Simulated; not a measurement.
Species: Md2+. Configuration: [Rn] 5f13. All-electron calculation, Dirac Kohn-Sham, BLYP, spin-unpolarised, spherical densities, point nucleus; open shells are shared between the two j in proportion to 2j + 1. Program: a radial shooting solver on a logarithmic mesh with Libxc functionals.

Normalised radial functions P(r) = r R(r) (large component), r in bohr:

r,5d3/2,6p3/2,5f5/2
0.0008955,0.0001,0.0014,0.0000
0.001204,0.0002,0.0023,0.0000
0.001606,0.0004,0.0039,0.0000
0.002159,0.0007,0.0066,0.0000
0.002903,0.0013,0.0110,0.0000
0.003903,0.0026,0.0180,0.0000
0.005247,0.0051,0.0291,0.0000
0.007055,0.0100,0.0458,0.0001
0.009485,0.0197,0.0696,0.0003
0.01265,0.0378,0.0996,0.0007
0.01701,0.0721,0.1343,0.0018
0.02287,0.1323,0.1626,0.0049
0.03074,0.2290,0.1649,0.0126
0.04133,0.3633,0.1150,0.0309
0.05557,0.5056,-0.0013,0.0707
0.07471,0.5707,-0.1508,0.1480
0.09965,0.4333,-0.2296,0.2705
0.134,0.0062,-0.1233,0.4301
0.1801,-0.5543,0.1500,0.5497
0.2422,-0.7937,0.3191,0.4976
0.3256,-0.3161,0.1033,0.1710
0.4378,0.6564,-0.3339,-0.3674
0.5886,1.3387,-0.4328,-0.8616
0.785,1.2537,0.0257,-1.0518
1.055,0.7109,0.6471,-0.9260
1.419,0.2531,0.9104,-0.6461
1.908,0.0544,0.7440,-0.3756
2.565,0.0063,0.4063,-0.1834
3.448,0.0003,0.1460,-0.0724
4.636,0.0000,0.0309,-0.0207

5d3/2: eigenvalue -164.59 eV, 2 radial nodes at r = 0.134, 0.361 bohr, <r> = 0.714 bohr, 90 % of the charge inside 1.04 bohr. 6p3/2: eigenvalue -36.632 eV, 4 radial nodes at r = 0.0554, 0.155, 0.350, 0.776 bohr, <r> = 1.66 bohr, 90 % of the charge inside 2.42 bohr. 5f5/2: eigenvalue -21.144 eV, 1 radial node at r = 0.360 bohr, <r> = 1.06 bohr, 90 % of the charge inside 1.71 bohr.

Timing: the calculation behind this needed 0.31 s of wall time on one thread (processor not recorded).
